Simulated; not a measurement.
Reactions of GaH7N2OSi, SMILES `[NH2][Ga]([NH2])[O][SiH3]`.

Computed with an electronic-structure code on PBE0-D4/def2-TZVP structures; ΔE is electronic, products minus reactants. CCSD(T)/CBS is the MP2 limit (def2-TZVPP, def2-QZVPP) plus CCSD(T) − MP2 in def2-TZVPP, frozen cores. This one scheme is used for every species, atoms too. For atomizations the MP2-based limit and the directly extrapolated one differ by several kJ/mol either way, and by 10 to 25 for some Ge, Se and Sn compounds, so smaller differences from it don't rank the levels. No spin–orbit coupling; open shells (•) take unrestricted orbitals. Spin–orbit coupling would lower the free atoms: a little for O, Si; clearly for Ga. def2 core potentials past Kr. For Ga, Sn outer-core shells are correlated without core-valence functions, so the limit isn't a true one: a few kJ/mol of doubt a bond, and 10 to 20 or more in all where bonds break to atoms. Scalar relativity is left out up to krypton. One conformer a species, not always the lowest.

| reaction | MP2/CBS(def2) (eV) | CCSD(T)/CBS(def2) (eV) |
| --- | --- | --- |
| `[NH2][Ga]([NH2])[O][SiH3]` + H₂S → `[NH2][Ga]([NH2])[SH]` + `O[SiH3]` | -0.15 | -0.12 |
| `[NH2][Ga]([NH2])[O][SiH3]` + `[OH][SnH3]` → `[SiH3][O][SnH3]` + `[NH2][Ga]([NH2])[OH]` | 0.00 | 0.00 |
| `[NH2][Ga]([NH2])[O][SiH3]` + `CNCF` → `CN([SiH3])CF` + `[NH2][Ga]([NH2])[OH]` | 0.66 | 0.68 |
| `[NH2][Ga]([NH2])[O][SiH3]` + `OB(O)S` → `OB(S)O[SiH3]` + `[NH2][Ga]([NH2])[OH]` | 0.19 | 0.20 |
| `[NH2][Ga]([NH2])[O][SiH3]` + H₂O → `[NH2][Ga]([NH2])[OH]` + `O[SiH3]` | 0.25 | 0.26 |
| `[NH2][Ga]([NH2])[O][SiH3]` → Ga• + 7 H• + 2 N• + O• + Si• | 42.20 | 41.61 |
| `[NH2][Ga]([NH2])[O][SiH3]` + HCl → `[NH2][Ga]([NH2])[Cl]` + `O[SiH3]` | -0.50 | -0.47 |
| `[NH2][Ga]([NH2])[O][SiH3]` + `SC1CO1` → `[SiH3]SC1CO1` + `[NH2][Ga]([NH2])[OH]` | 0.46 | 0.49 |
| `[NH2][Ga]([NH2])[O][SiH3]` + `CNC` → `C[N](C)[Ga]([NH2])[NH2]` + `O[SiH3]` | 0.45 | 0.48 |
| `[NH2][Ga]([NH2])[O][SiH3]` + `N[CH2][SnH3]` → `N[CH]([SiH3])[SnH3]` + `[NH2][Ga]([NH2])[OH]` | 1.14 | 1.15 |

Largest T1 diagnostic: 0.014, for `[OH][SnH3]`.

Wall times of runs on species here (2 to 16 atoms): PBE0-D4/def2-TZVPP single point (20 runs), 0.2 to 24 s each on 2 to 4 threads, plus one NVIDIA H100 GPU for one of the runs; PBE0-D4/def2-TZVP vibrational analysis (18 runs), 0.8 s to 4.1 min each on 2 to 4 threads, plus one NVIDIA H100 GPU for one of the runs. They ran on various AMD EPYC and Arm Neoverse processors (where recorded). Some hosts and some GPUs were shared with other jobs. The program was a development build.
